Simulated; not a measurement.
Spin states of PtH2, started bent 150. Each multiplicity (1, 3) was relaxed separately, from its own r2SCANh/def2-TZVP with def2 ECPs geometry; that of the singlet:

```xyz
3

Pt    -0.0038     0.0161    -0.7360
H      1.0254     0.0198     0.3633
H     -1.0216    -0.0360     0.3727
```

Charge 0. Energies are electronic, without zero-point terms. Runs at multiplicity 5 are not shown (unconverged, doubtful or too high), so this orders the listed states alone. The multiplicity alone is fixed; the spatial state is the one that the search reached.

Results with CCSD(T)/def2-TZVP with def2 ECPs (restricted for the singlet, unrestricted otherwise):

```tsv
state	ΔE (kcal/mol)	<S²> of the reference	point group	bonding	Hessian
singlet	0.0	0.00	C2v	same bonds, bent, 86°	minimum
triplet	42.0	2.02	C2v	same bonds, bent, 131°	minimum
```

- singlet: distances Pt1–H2 1.510 Å, Pt1–H3 1.510 Å; angles at Pt1 86°.
- triplet: distances Pt1–H2 1.598 Å, Pt1–H3 1.598 Å; angles at Pt1 131°.

Frozen orbitals beyond the core potentials: 0. Spin–orbit coupling is left out, which matters for heavy atoms.
